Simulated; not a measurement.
Reaction (formal loss of a carbene): `O[CH2][Zn][SH]` → `[CH2]` (triplet) + `[OH][Zn][SH]`

Calculated with an electronic-structure code (gas phase, PBE0-D4/def2-TZVP geometries, no zero-point term in ΔE). CBS: MP2 limit from def2 TZ/QZ plus the TZ coupled-cluster correction, frozen cores. This one scheme is used for every species. DFT in def2-TZVPP. Triplets are unrestricted, without spin–orbit coupling. Scalar relativity is left out up to krypton. One conformer a species, not always the lowest.

`O[CH2][Zn][SH]`:

Cartesian coordinates in Å:
```
O -2.008 0.219 0.028
C -0.755 0.551 0.617
Zn 0.800 0.026 -0.476
S 2.461 -0.565 -1.759
H -2.107 -0.735 0.034
H -0.676 0.165 1.641
H -0.743 1.641 0.702
H 3.028 -1.302 -0.788
```

`[CH2]` (triplet):

Cartesian coordinates in Å:
```
C -0.169 -0.058 -0.211
H -0.502 0.793 0.363
H 0.671 -0.734 -0.152
```

`[OH][Zn][SH]`:

```xyz
5

O    -1.660    0.864   -0.160
Zn   -0.017    0.263    0.128
S     2.024   -0.341    0.426
H    -2.364    0.363    0.255
H     2.017   -1.148   -0.649
```

```
          species  PBE-D4 energy (Eh)
 `O[CH2][Zn][SH]`         -2292.83269
`[CH2]` (triplet)           -39.10563
   `[OH][Zn][SH]`         -2253.60332
```

(1) Work out ΔE.

Largest T1 diagnostic among the species: 0.016.

Results:

(1) ΔE = (-39.10563) + (-2253.60332) − (-2292.83269) = 0.12374 Eh = +77.6 kcal/mol. CCSD(T)/CBS gives +71.3 kcal/mol.

In def2-TZVPP, CCSD(T) changes the Hartree–Fock value by +33.4 kcal/mol (the triples alone add +2.9 kcal/mol) and MP2 by +34.8 kcal/mol. From PBE to PBE0 (25 % exact exchange), in def2-TZVPP and without D4, ΔE moves by −3.3 kcal/mol. The D4 term adds +1.8 kcal/mol with B3LYP and +0.9 kcal/mol with PBE0; it sums over pairs of atoms, weighted by their polarisabilities, and B3LYP, whose exchange is more repulsive, gets the larger term.

B3LYP here is the variant with VWN-RPA as its local correlation; programs differ in this.

Wall times of runs on species here (3 to 8 atoms): CCSD(T)/def2-TZVPP single point, 1 s on 2 threads; PBE-D4/def2-TZVPP single point (3 runs), 0.5 to 2.3 s each on 2 to 4 threads; PBE0-D4/def2-TZVPP single point (3 runs), 0.5 to 3 s each on 2 to 4 threads; PBE0-D4/def2-TZVP relaxation (3 runs), 2.4 to 44 s each on 2 to 4 threads; PBE0-D4/def2-TZVP vibrational analysis (2 runs), 1.9 to 43 s each on 2 threads. They ran on AMD EPYC 7R13 or Arm Neoverse V1. The hosts were shared with other jobs. The program was a development build.
